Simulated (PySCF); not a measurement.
Isomers of C8H15PS, from PBE0-D3(BJ)/def2-SVP geometry optimisation, gas phase in PySCF. One conformer each, no zero-point energy, no frequencies.

Question: Which isomer lies lowest at this level?
A. `[CH3:1][CH:2]([CH3:3])[C:4]1=[CH:5][CH2:6][P@:7]([CH3:8])(=[S:9])[CH2:10]1` with C1–C2–C4–C5 123°, C4–C5–C6–P7 -16°, C5–C6–P7–C8 -84°, C6–P7–C10–C4 -21°, C2–C4–C10–P7 -164°: A = 1876, B = 539.0, C = 526.1 MHz, dipole 4.99 D
B. `[CH2:1]=[CH:2][P@:3]([CH3:4])(=[S:5])[CH:6]1[CH2:7][CH2:8][CH2:9][CH2:10]1` with C1–C2–P3–C4 126°, C2–P3–C6–C7 61°, P3–C6–C7–C8 139°, C6–C7–C8–C9 -37°, C7–C8–C9–C10 43°, C8–C9–C10–C6 -32°: A = 1407, B = 728.3, C = 682.7 MHz, dipole 4.22 D
C. `[CH2:1]=[CH:2][P:3]1(=[CH:4][CH3:5])[CH2:6][CH2:7][S:8][CH2:9][CH2:10]1` with C1–C2–P3–C4 108°, C2–P3–C6–C7 165°, P3–C6–C7–S8 -65°, C6–C7–S8–C9 63°, C7–S8–C9–C10 -63°: A = 1268, B = 780.9, C = 629.6 MHz, dipole 1.90 D

Answer: A. That is `CC(C)C1=CC[P@](C)(=S)C1`, 6.7 kcal/mol below the next.

```tsv
SMILES	mapped SMILES	E (Eh)	relative (kcal/mol)	relative (kJ/mol)	dipole (D)
CC(C)C1=CC[P@](C)(=S)C1	[CH3:1][CH:2]([CH3:3])[C:4]1=[CH:5][CH2:6][P@:7]([CH3:8])(=[S:9])[CH2:10]1	-1052.38117	0.0	0.0	4.99
C=C[P@](C)(=S)C1CCCC1	[CH2:1]=[CH:2][P@:3]([CH3:4])(=[S:5])[CH:6]1[CH2:7][CH2:8][CH2:9][CH2:10]1	-1052.37042	6.7	28.2	4.22
C=CP1(=CC)CCSCC1	[CH2:1]=[CH:2][P:3]1(=[CH:4][CH3:5])[CH2:6][CH2:7][S:8][CH2:9][CH2:10]1	-1052.27215	68.4	286.2	1.90
```

Timing: 3 timed runs behind this (PBE0-D3(BJ)/def2-SVP geometry optimisation; inputs of 25 atoms) took 3.6 to 6.8 min of wall time each, on one thread of various Arm Neoverse processors. The hosts were shared, so the times are rough.
